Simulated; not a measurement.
These are the eigenvalues of the occupied orbitals of an atom or ion with whole-number occupations (eV). Method: scalar-relativistic Kohn-Sham, r2SCAN, spin-unpolarised, spherical densities, finite nucleus; meta-GGA in the generalised Kohn-Sham scheme; Fermi nuclear charge, rms radius of each element as measured or else 0.836 A^(1/3) + 0.57 fm; computed with a radial shooting solver on a logarithmic mesh with Libxc functionals.

| orbital | eigenvalue |
|---|---|
| 1s | -142732.9 |
| 2s | -27638.20 |
| 2p | -22217.61 |
| 3s | -7191.832 |
| 3p | -5711.280 |
| 3d | -4585.392 |
| 4s | -1942.347 |
| 4p | -1459.156 |
| 4d | -1027.939 |
| 4f | -592.5491 |
| 5s | -463.4573 |
| 5p | -309.3846 |
| 5d | -161.2982 |
| 6s | -81.7478 |
| 6p | -45.1621 |
| 5f | -26.0772 |
| 7s | -17.2675 |

Which element is it, and in what charge state? The configuration may be excited.

Answer. Z = 100, fermium, charge +2: Fm2+ in [Rn] 5f11 7s1. The list shows which subshells hold electrons but not how many an open one holds; the 1s level, -5245.3 hartree, gives Z - s = 102.4 by -(Z - s)^2/2, which with screening and relativity narrows Z to a few neighbours, and the depths of the outer levels then fix element, charge and occupations together.

The run behind this took 0.18 s of wall time on one thread (processor not recorded).
